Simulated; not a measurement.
Program: an electronic-structure code. Geometries: PBE0-D4/def2-TZVP. ΔE: electronic, gas phase. CCSD(T)/CBS is the MP2 limit (def2-TZVPP, def2-QZVPP) plus CCSD(T) − MP2 in def2-TZVPP, frozen cores. DFT in def2-TZVPP. B3LYP here is the variant with VWN-RPA as its local correlation; programs differ in this. One conformer a species, not always the lowest.

Reaction (redistribution): `[CH3][AlH][NH][AlH2]` + `CC[BH][AlH2]` → `CC[BH][AlH][CH3]` + `[AlH2][NH][AlH2]`

Q: Is it downhill or uphill in electronic energy at CCSD(T)/CBS, and by how much? (An estimate is asked.)

A: Computed: Uphill: ΔE = +9.3 kJ/mol.

Q: What do these levels give: PBE-D4, r2SCAN-D4, B3LYP-D4, ωB97X-V, r2SCAN, HF/def2-TZVPP, MP2/def2-TZVPP, CCSD(T)/def2-TZVPP, HF/def2-QZVPP, MP2/def2-QZVPP, SCS-MP2/def2-QZVPP, MP2/CBS(def2)? (Estimate.)

A: the program gave: PBE-D4 12.1, r2SCAN-D4 11.6, B3LYP-D4 11.9, ωB97X-V 11.1, r2SCAN 11.5, HF/def2-TZVPP 9.7, MP2/def2-TZVPP 7.9, CCSD(T)/def2-TZVPP 9.1, HF/def2-QZVPP 9.6, MP2/def2-QZVPP 8.0, SCS-MP2/def2-QZVPP 7.8, MP2/CBS(def2) 8.2 kJ/mol.

Largest T1 diagnostic among the species: 0.012.

Wall times of runs on species here (8 to 15 atoms): PBE-D4/def2-TZVPP single point (4 runs), 1.9 to 4.3 s each; CCSD(T)/def2-TZVPP single point (4 runs), 14 s to 19 min each. They ran on 2 to 4 threads of Arm Neoverse V1 or Intel Xeon at 2.8 GHz. The hosts were shared, and the program was a development build.
